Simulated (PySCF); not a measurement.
# AtCl and its ions

RHF-CCSD(T); basis At def2-SVP with ECP60, Cl def2-SVP; scalar-relativistic core potentials; PySCF 2.14. Neutral (RHF): singlet (closed shell), Re = 2.498 Å, ωe = 329 cm⁻¹, De = 1.69 eV.

AtCl⁺ (UHF): doublet (π ↑), Re = 2.419 Å, ωe = 365 cm⁻¹. The energies at the minima are -720.95769 hartree for AtCl and -720.60442 for AtCl⁺.

Question: Work out the adiabatic ionisation energy, without and with harmonic zero-point energies (1 hartree = 27.2114 eV, 1 eV = 8065.5 cm⁻¹), and the change of the bond length.

Answer: At CCSD(T): 0.35327 hartree = 9.613 eV between the minima; the zero-point term (365.0 − 329.0)/2 cm⁻¹ = +0.002 eV makes it 9.615 eV. Re changes by -7.9 pm against the neutral. The electron leaves a π orbital, and the shorter bond of the ion fits an antibonding orbital, or a change in how ionic the bond is.

Correlated steps freeze 9 core orbitals. Correlated levels converge slowly with the basis: in double zeta they bind strong bonds too weakly, by up to about 1 eV, and carry superposition errors of some tenths. These are scalar-relativistic numbers at best; spin–orbit coupling would shift them, the dissociation energy most. Where the molecule has an RHF reference, its open-shell atoms are computed with UHF. States were picked by a PBE0 search and need not be the measured ground states.

Neutral and ion stand on different kinds of reference determinant, which adds to the error of the difference.
